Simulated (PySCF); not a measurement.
PySCF was given this input:
```python
from pyscf import gto, scf

mol = gto.Mole()
mol.atom = '''
    S     0.00815214   -0.00667796    0.11475350
    H    -0.52580220    1.06636048   -0.51777110
    H     1.09132467   -0.05802782   -0.69808507
    H    -0.69595671   -0.90148537   -0.62019990
'''
mol.basis = '6-311g**'
mol.charge = 1
mol.verbose = 4
mol.build()

mf = scf.RHF(mol)
mf = mf.density_fit(auxbasis='def2-universal-jkfit')
mf.kernel()
```

Problem. What does this run give for the nuclear repulsion energy, HOMO-LUMO gap, HOMO energy, Mulliken (on the basis functions themselves) charges in atom order?

Solution. 
The nuclear repulsion energy is 19.5455 Eh and the HOMO-LUMO gap is 18.33 eV. The HOMO energy is -21.44 eV and the Mulliken (on the basis functions themselves) charges in atom order is S1 0.49, H2 0.17, H3 0.17, H4 0.17.
